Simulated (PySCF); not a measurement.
PySCF input file for C2H7BO2Si, SMILES OB(/C=C/[SiH3])O, PBE0/def2-TZVP. Coordinates come from a PBE0-D3(BJ)/def2-SVP optimisation. The structure was generated by enumeration; whether it is a known compound was not checked. One conformer was computed; it need not be the lowest.

```python
import numpy as np
from pyscf import gto, scf, dft, lo
from pyscf.data import radii
from pyscf.prop.polarizability import rks as pol

mol = gto.M(
    atom='''
    Si    2.61880073   -0.20022497    0.42513433
    C     0.75101958   -0.32597953    0.46291001
    C    -0.07847126    0.30058108   -0.39126551
    B    -1.64745725    0.19768467   -0.35820996
    O    -2.33521271   -0.57044379    0.53468260
    O    -2.34912255    0.91586893   -1.27187259
    H     3.13554745    0.34927482    1.71751052
    H     3.02870165    0.69599621   -0.69681940
    H     3.23314013   -1.55141834    0.23491763
    H     0.31528982   -0.96339786    1.25053515
    H     0.36266457    0.93563058   -1.17156766
    H    -1.76306504   -1.04893888    1.14150507
    H    -3.29881058    0.78656902   -1.16925942
    ''',
    basis='def2-TZVP',
    charge=0,
    spin=0,
    max_memory=1600,
    verbose=4,
)
mf = dft.RKS(mol, xc='pbe0').density_fit(auxbasis='def2-universal-jkfit')
mf.grids.level = 3
mf.conv_tol = 1e-10
mf.max_cycle = 100
mf.kernel()
mf.analyze()

# [left out here: the lines that compute and print the populations, bond orders and multipoles]
```

Program output:

```
PySCF version 2.14.0

[INPUT] verbose = 4
[INPUT] num. atoms = 13
[INPUT] num. electrons = 54
[INPUT] charge = 0
[INPUT] spin (= nelec alpha-beta = 2S) = 0
[INPUT] symmetry False subgroup None
[INPUT] Mole.unit = angstrom
[INPUT] Symbol           X                Y                Z      unit          X                Y                Z       unit  Magmom
[INPUT]  1 Si     2.618800730000  -0.200224970000   0.425134330000 AA    4.948816154511  -0.378370356599   0.803387449850 Bohr   0.0
[INPUT]  2 C      0.751019580000  -0.325979530000   0.462910010000 AA    1.419221320386  -0.616012033914   0.874773139220 Bohr   0.0
[INPUT]  3 C     -0.078471260000   0.300581080000  -0.391265510000 AA   -0.148289190050   0.568015919426  -0.739384655888 Bohr   0.0
[INPUT]  4 B     -1.647457250000   0.197684670000  -0.358209960000 AA   -3.113243004429   0.373569885325  -0.676918719491 Bohr   0.0
[INPUT]  5 O     -2.335212710000  -0.570443790000   0.534682600000 AA   -4.412912464503  -1.077982532559   1.010403677570 Bohr   0.0
[INPUT]  6 O     -2.349122550000   0.915868930000  -1.271872590000 AA   -4.439198252540   1.730741443698  -2.403490860441 Bohr   0.0
[INPUT]  7 H      3.135547450000   0.349274820000   1.717510520000 AA    5.925325931078   0.660033752007   3.245624498859 Bohr   0.0
[INPUT]  8 H      3.028701650000   0.695996210000  -0.696819400000 AA    5.723416631518   1.315242220635  -1.316797824284 Bohr   0.0
[INPUT]  9 H      3.233140130000  -1.551418340000   0.234917630000 AA    6.109749368041  -2.931755767227   0.443929982532 Bohr   0.0
[INPUT] 10 H      0.315289820000  -0.963397860000   1.250535150000 AA    0.595811409663  -1.820558104392   2.363168942642 Bohr   0.0
[INPUT] 11 H      0.362664570000   0.935630580000  -1.171567660000 AA    0.685336712383   1.768085549968  -2.213942013798 Bohr   0.0
[INPUT] 12 H     -1.763065040000  -1.048938880000   1.141505070000 AA   -3.331710065395  -1.982207204608   2.157131952102 Bohr   0.0
[...]
MO #229 energy= 11.1591984578455   occ= 0
MO #230 energy= 16.0608550538293   occ= 0
MO #231 energy= 22.2738804168054   occ= 0
MO #232 energy= 22.751263063481    occ= 0
MO #233 energy= 43.5760593870034   occ= 0
MO #234 energy= 43.6939144797087   occ= 0
 ** Mulliken pop on meta-lowdin orthogonal AOs  **
 ** Mulliken pop  **
pop of  0 Si 1s           1.99999
pop of  0 Si 2s           1.99971
pop of  0 Si 3s           1.07338
pop of  0 Si 4s           0.00348
pop of  0 Si 5s           0.00018
pop of  0 Si 2px          1.99988
pop of  0 Si 2py          1.99988
pop of  0 Si 2pz          1.99988
pop of  0 Si 3px          0.70449
pop of  0 Si 3py          0.84248
pop of  0 Si 3pz          0.84184
pop of  0 Si 4px          0.00868
pop of  0 Si 4py          0.00893
pop of  0 Si 4pz          0.00887
pop of  0 Si 5px          0.00094
pop of  0 Si 5py          0.00027
pop of  0 Si 5pz          0.00028
pop of  0 Si 6px          0.00007
pop of  0 Si 6py          0.00003
pop of  0 Si 6pz          0.00003
pop of  0 Si 3dxy         0.00520
pop of  0 Si 3dyz         0.00657
pop of  0 Si 3dz^2        0.00655
pop of  0 Si 3dxz         0.00349
pop of  0 Si 3dx2-y2      0.00643
pop of  0 Si 4dxy         0.00143
pop of  0 Si 4dyz         0.00124
pop of  0 Si 4dz^2        0.00118
pop of  0 Si 4dxz         0.00140
pop of  0 Si 4dx2-y2      0.00119
pop of  0 Si 4f-3         0.00009
pop of  0 Si 4f-2         0.00007
pop of  0 Si 4f-1         0.00072
pop of  0 Si 4f+0         0.00011
pop of  0 Si 4f+1         0.00046
pop of  0 Si 4f+2         0.00016
pop of  0 Si 4f+3         0.00074
pop of  1 C 1s            1.99991
pop of  1 C 2s            1.06616
pop of  1 C 3s            0.00238
pop of  1 C 4s            0.00185
pop of  1 C 5s            0.00019
pop of  1 C 2px           1.17049
pop of  1 C 2py           1.01565
pop of  1 C 2pz           1.04336
pop of  1 C 3px           0.00196
pop of  1 C 3py           0.00340
pop of  1 C 3pz           0.00332
pop of  1 C 4px           0.00125
pop of  1 C 4py           0.00042
pop of  1 C 4pz           0.00054
pop of  1 C 3dxy          0.00043
pop of  1 C 3dyz          0.00169
pop of  1 C 3dz^2         0.00080
pop of  1 C 3dxz          0.00062
pop of  1 C 3dx2-y2       0.00167
pop of  1 C 4dxy          0.00025
pop of  1 C 4dyz          0.00016
pop of  1 C 4dz^2         0.00019
pop of  1 C 4dxz          0.00033
pop of  1 C 4dx2-y2       0.00037
pop of  1 C 4f-3          0.00019
pop of  1 C 4f-2          0.00052
pop of  1 C 4f-1          0.00032
pop of  1 C 4f+0          0.00013
pop of  1 C 4f+1          0.00044
pop of  1 C 4f+2          0.00022
pop of  1 C 4f+3          0.00055
pop of  2 C 1s            1.99991
pop of  2 C 2s            1.02110
pop of  2 C 3s            0.00301
pop of  2 C 4s            0.00084
pop of  2 C 5s            0.00009
pop of  2 C 2px           1.14652
pop of  2 C 2py           0.98880
pop of  2 C 2pz           1.02571
pop of  2 C 3px           0.00239
pop of  2 C 3py           0.00330
pop of  2 C 3pz           0.00367
pop of  2 C 4px           0.00078
pop of  2 C 4py           0.00041
pop of  2 C 4pz           0.00053
pop of  2 C 3dxy          0.00069
pop of  2 C 3dyz          0.00176
pop of  2 C 3dz^2         0.00073
pop of  2 C 3dxz          0.00095
pop of  2 C 3dx2-y2       0.00110
pop of  2 C 4dxy          0.00026
pop of  2 C 4dyz          0.00016
pop of  2 C 4dz^2         0.00019
pop of  2 C 4dxz          0.00036
pop of  2 C 4dx2-y2       0.00028
pop of  2 C 4f-3          0.00018
pop of  2 C 4f-2          0.00051
pop of  2 C 4f-1          0.00031
pop of  2 C 4f+0          0.00013
pop of  2 C 4f+1          0.00041
pop of  2 C 4f+2          0.00021
pop of  2 C 4f+3          0.00045
pop of  3 B 1s            1.99967
pop of  3 B 2s            0.67488
pop of  3 B 3s            0.00643
pop of  3 B 4s            0.00044
pop of  3 B 5s            0.00122
pop of  3 B 2px           0.75229
pop of  3 B 2py           0.52713
pop of  3 B 2pz           0.54769
pop of  3 B 3px           0.01144
pop of  3 B 3py           0.00750
pop of  3 B 3pz           0.00985
pop of  3 B 4px           0.00132
pop of  3 B 4py           0.00117
pop of  3 B 4pz           0.00169
pop of  3 B 3dxy          0.00215
pop of  3 B 3dyz          0.00214
pop of  3 B 3dz^2         0.00507
pop of  3 B 3dxz          0.00203
pop of  3 B 3dx2-y2       0.00314
pop of  3 B 4dxy          0.00056
pop of  3 B 4dyz          0.00035
pop of  3 B 4dz^2         0.00027
pop of  3 B 4dxz          0.00076
pop of  3 B 4dx2-y2       0.00042
pop of  3 B 4f-3          0.00026
pop of  3 B 4f-2          0.00057
pop of  3 B 4f-1          0.00072
pop of  3 B 4f+0          0.00032
pop of  3 B 4f+1          0.00025
pop of  3 B 4f+2          0.00051
pop of  3 B 4f+3          0.00041
pop of  4 O 1s            1.99995
pop of  4 O 2s            1.56858
pop of  4 O 3s            0.00327
pop of  4 O 4s            0.00107
pop of  4 O 5s            0.00003
pop of  4 O 2px           1.72951
pop of  4 O 2py           1.63885
pop of  4 O 2pz           1.56354
pop of  4 O 3px           0.00346
pop of  4 O 3py           0.00354
pop of  4 O 3pz           0.00408
pop of  4 O 4px           0.00062
pop of  4 O 4py           0.00033
pop of  4 O 4pz           0.00029
pop of  4 O 3dxy          0.00305
pop of  4 O 3dyz          0.00210
pop of  4 O 3dz^2         0.00045
pop of  4 O 3dxz          0.00358
pop of  4 O 3dx2-y2       0.00183
pop of  4 O 4dxy          0.00017
pop of  4 O 4dyz          0.00030
pop of  4 O 4dz^2         0.00004
pop of  4 O 4dxz          0.00018
pop of  4 O 4dx2-y2       0.00015
pop of  4 O 4f-3          0.00002
pop of  4 O 4f-2          0.00062
pop of  4 O 4f-1          0.00025
pop of  4 O 4f+0          0.00010
pop of  4 O 4f+1          0.00011
pop of  4 O 4f+2          0.00012
pop of  4 O 4f+3          0.00003
pop of  5 O 1s            1.99995
pop of  5 O 2s            1.57073
pop of  5 O 3s            0.00315
pop of  5 O 4s            0.00107
pop of  5 O 5s            0.00003
pop of  5 O 2px           1.40426
pop of  5 O 2py           1.76183
pop of  5 O 2pz           1.75024
pop of  5 O 3px           0.00538
pop of  5 O 3py           0.00267
pop of  5 O 3pz           0.00292
pop of  5 O 4px           0.00041
pop of  5 O 4py           0.00051
pop of  5 O 4pz           0.00054
pop of  5 O 3dxy          0.00141
pop of  5 O 3dyz          0.00342
pop of  5 O 3dz^2         0.00229
pop of  5 O 3dxz          0.00178
pop of  5 O 3dx2-y2       0.00245
pop of  5 O 4dxy          0.00010
pop of  5 O 4dyz          0.00035
pop of  5 O 4dz^2         0.00012
pop of  5 O 4dxz          0.00014
pop of  5 O 4dx2-y2       0.00013
pop of  5 O 4f-3          0.00014
pop of  5 O 4f-2          0.00017
pop of  5 O 4f-1          0.00009
pop of  5 O 4f+0          0.00008
pop of  5 O 4f+1          0.00030
pop of  5 O 4f+2          0.00010
pop of  5 O 4f+3          0.00037
pop of  6 H 1s            1.08150
pop of  6 H 2s            0.00318
pop of  6 H 3s            0.00071
pop of  6 H 2px           0.00044
pop of  6 H 2py           0.00051
pop of  6 H 2pz           0.00281
pop of  7 H 1s            1.07906
pop of  7 H 2s            0.00302
pop of  7 H 3s            0.00051
pop of  7 H 2px           0.00029
pop of  7 H 2py           0.00132
pop of  7 H 2pz           0.00206
pop of  8 H 1s            1.08161
pop of  8 H 2s            0.00318
pop of  8 H 3s            0.00071
pop of  8 H 2px           0.00062
pop of  8 H 2py           0.00307
pop of  8 H 2pz           0.00007
pop of  9 H 1s            0.89414
pop of  9 H 2s            0.00432
pop of  9 H 3s            0.00207
pop of  9 H 2px           0.00013
pop of  9 H 2py           0.00039
pop of  9 H 2pz           0.00051
pop of  10 H 1s           0.86741
pop of  10 H 2s           0.00507
pop of  10 H 3s           0.00247
pop of  10 H 2px          0.00014
pop of  10 H 2py          0.00038
pop of  10 H 2pz          0.00050
pop of  11 H 1s           0.62961
pop of  11 H 2s           0.00705
pop of  11 H 3s           0.00596
pop of  11 H 2px          0.00113
pop of  11 H 2py          0.00128
pop of  11 H 2pz          0.00112
pop of  12 H 1s           0.62830
pop of  12 H 2s           0.00804
pop of  12 H 3s           0.00614
pop of  12 H 2px          0.00083
pop of  12 H 2py          0.00130
pop of  12 H 2pz          0.00121
 [note: PySCF takes these on meta-Lowdin orbitals]
 ** Mulliken atomic charges  **
charge of    0Si =      0.46968
charge of    1C =     -0.31978
charge of    2C =     -0.20572
charge of    3B =      0.43736
charge of    4O =     -0.53023
charge of    5O =     -0.51714
charge of    6H =     -0.08916
charge of    7H =     -0.08624
charge of    8H =     -0.08926
charge of    9H =      0.09842
charge of   10H =      0.12404
charge of   11H =      0.35385
charge of   12H =      0.35419
Dipole moment(X, Y, Z, Debye): -0.30429, -0.82420,  0.97283
Mulliken charges [ 0.1777 -0.204  -0.2341  0.3241 -0.4244 -0.4252 -0.0219 -0.0206 -0.0221
  0.0779  0.1235  0.3201  0.3289] spin [0. 0. 0. 0. 0. 0. 0. 0. 0. 0. 0. 0. 0.]
lowdin charges [ 0.2661 -0.2742 -0.0967 -0.9134  0.1891  0.203  -0.0317 -0.0275 -0.0318
  0.135   0.1629  0.2062  0.213 ] spin [0. 0. 0. 0. 0. 0. 0. 0. 0. 0. 0. 0. 0.]
meta_lowdin charges [ 0.4697 -0.3198 -0.2057  0.4374 -0.5302 -0.5171 -0.0892 -0.0862 -0.0893
  0.0984  0.124   0.3539  0.3542] spin [0. 0. 0. 0. 0. 0. 0. 0. 0. 0. 0. 0. 0.]
IAO charges [ 0.6151 -0.3969 -0.2739  0.5113 -0.5688 -0.5563 -0.1199 -0.1165 -0.12
  0.1248  0.1547  0.3732  0.3733] spin [0. 0. 0. 0. 0. 0. 0. 0. 0. 0. 0. 0. 0.]
bond order Si1-C2: Mayer 0.998, Wiberg (Lowdin) 1.167
bond order Si1-C3: Mayer 0.077, Wiberg (Lowdin) 0.257
bond order C2-C3: Mayer 1.823, Wiberg (Lowdin) 2.021
bond order C2-B4: Mayer 0.065, Wiberg (Lowdin) 0.312
bond order C3-B4: Mayer 1.003, Wiberg (Lowdin) 1.156
bond order B4-O5: Mayer 1.308, Wiberg (Lowdin) 1.967
bond order C3-O6: Mayer -0.017, Wiberg (Lowdin) 0.111
bond order B4-O6: Mayer 1.342, Wiberg (Lowdin) 1.993
bond order O5-O6: Mayer 0.003, Wiberg (Lowdin) 0.104
bond order Si1-H7: Mayer 0.948, Wiberg (Lowdin) 0.949
bond order Si1-H8: Mayer 0.954, Wiberg (Lowdin) 0.947
bond order Si1-H9: Mayer 0.948, Wiberg (Lowdin) 0.949
bond order C2-H10: Mayer 0.935, Wiberg (Lowdin) 0.827
bond order C3-H10: Mayer -0.019, Wiberg (Lowdin) 0.109
bond order C2-H11: Mayer -0.013, Wiberg (Lowdin) 0.108
bond order C3-H11: Mayer 0.937, Wiberg (Lowdin) 0.795
bond order B4-H11: Mayer 0.011, Wiberg (Lowdin) 0.105
bond order B4-H12: Mayer 0.023, Wiberg (Lowdin) 0.146
bond order O5-H12: Mayer 0.876, Wiberg (Lowdin) 0.943
bond order B4-H13: Mayer 0.025, Wiberg (Lowdin) 0.151
bond order O6-H13: Mayer 0.869, Wiberg (Lowdin) 0.938
dipole / D [-0.3043 -0.8242  0.9728] traceless quadrupole (Buckingham) / D A [[ 1.401   0.1178  0.1062]
 [ 0.1178 -1.1013 -1.8118]
 [ 0.1062 -1.8118 -0.2997]]
ESP charges [ 0.2282 -0.2573 -0.2842  0.6487 -0.6955 -0.6946 -0.0528 -0.0489 -0.0539
  0.1393  0.1804  0.4243  0.4663]
Isotropic polarizability 73.8541879519
Polarizability anisotropy 33.7445452685
```

The calculation finished and met its thresholds.

Cost: about 100 core-seconds (a rough figure).
